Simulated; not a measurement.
Reaction (formal exchange of groups at the Se–C bond): `N=C([SiH3])[SeH]` + `OC(F)[SiH3]` → `OC(F)([SiH3])[SeH]` + `N=C[SiH3]`

Computed with an electronic-structure code on PBE0-D4/def2-TZVP structures; ΔE is electronic, products minus reactants. CCSD(T)/CBS is the MP2 limit (def2-TZVPP, def2-QZVPP) plus CCSD(T) − MP2 in def2-TZVPP, frozen cores. DFT in def2-TZVPP. B3LYP here is the variant with VWN-RPA as its local correlation; programs differ in this. For Se outer-core shells are correlated without core-valence functions, which leaves a few kJ/mol of doubt a bond. Scalar relativity is left out up to krypton. Each species was taken in one conformer, which may not be the lowest.

```csv
level,ΔE (kJ/mol),difference from CCSD(T)/CBS
PBE-D4,34.8,5.9
r2SCAN-D4,34.7,5.8
PBE0-D4,34.1,5.2
B3LYP-D4,34.1,5.2
ωB97X-V,29.1,0.2
ωB97M-V,27.9,-1.0
B2PLYP,34.3,5.4
PBE,35.4,6.5
r2SCAN,34.8,5.9
PBE0,34.6,5.7
B3LYP,35.2,6.3
HF/def2-TZVPP,33.4,4.5
MP2/def2-TZVPP,33.8,4.9
SCS-MP2/def2-TZVPP,32.3,3.4
CCSD/def2-TZVPP,30.0,1.1
CCSD(T)/def2-TZVPP,30.0,1.1
HF/def2-QZVPP,33.9,5.0
MP2/def2-QZVPP,33.4,4.5
SCS-MP2/def2-QZVPP,32.0,3.1
HF/CBS(def2),33.9,5.0
MP2/CBS(def2),32.8,3.9
CCSD/CBS(def2),29.0,0.1
CCSD(T)/CBS,28.9,0
```

Largest T1 diagnostic among the species: 0.012.

CCSD(T)/CBS has its own doubt, a few kJ/mol and more with outer-core shells, so smaller differences from it don't rank the levels.

Wall-clock times of runs on species here (8 to 10 atoms): PBE-D4/def2-TZVPP single point (4 runs), 1.6 to 3.2 s each; B3LYP-D4/def2-TZVPP single point (4 runs), 2.2 to 6.5 s each; MP2/def2-QZVPP single point (4 runs), 11 to 26 s each; PBE0-D4/def2-TZVP vibrational analysis (3 runs), 52 s to 2.7 min each. They ran on 2 to 4 threads of various AMD EPYC and Arm Neoverse processors. The hosts were shared, and the program was a development build.
